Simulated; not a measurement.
CH₆BNSi, SMILES `B[SiH2]C=N`. The species carries charge 0 and has multiplicity 1. All single points use the PBE0-D4/def2-TZVP geometry. It is one conformer, not always the lowest.

```xyz
10

B    -1.574   -1.048    0.453
Si    0.335   -0.432    0.437
C     0.681    0.795   -0.969
N     1.139    1.971   -0.839
H    -2.129   -1.284   -0.580
H    -2.186   -1.224    1.464
H     1.144   -1.667    0.195
H     0.812    0.215    1.692
H     0.455    0.479   -1.995
H     1.322    2.192    0.143
```

Q: What is the dipole moment at ωB97M-V/def2-TZVPP? (Estimate.)

A: the program gave: 2.00 D, with components (-0.84, -1.47, 1.08) D in this frame, pointing from negative to positive charge.

Q: And with PBE, r2SCAN, B3LYP? (Best estimate.)

A: the program gave: PBE 1.58 D, r2SCAN 1.76 D, B3LYP 1.92 D.

Q: Give the Mulliken charges with ωB97M-V, B3LYP, PBE in def2-TZVPP. (Estimate.)

A: Computed: 
```csv
atom,ωB97M-V,B3LYP,PBE
B1,-0.16,-0.07,-0.05
Si2,0.13,0.19,0.13
C3,-0.14,-0.13,-0.10
N4,-0.21,-0.22,-0.20
H5,0.10,0.06,0.04
H6,0.10,0.06,0.04
H7,-0.02,-0.07,-0.05
H8,-0.03,-0.08,-0.07
H9,0.11,0.10,0.09
H10,0.12,0.15,0.16
```

B3LYP here is the variant with VWN-RPA as its local correlation; programs differ in this.

Wall times of runs on this molecule (10 atoms): PBE0-D4/def2-TZVPP single point, 2.6 s; B97M-V/def2-TZVPP single point, 10 s; wB97M-V/def2-TZVPP single point, 11 s; PBE0-D4/def2-TZVP relaxation, 77 s; PBE0-D4/def2-TZVP vibrational analysis, 2 min. They ran on 2 threads of Arm Neoverse V2. The hosts were shared, so the times are rough. The program was a development build.
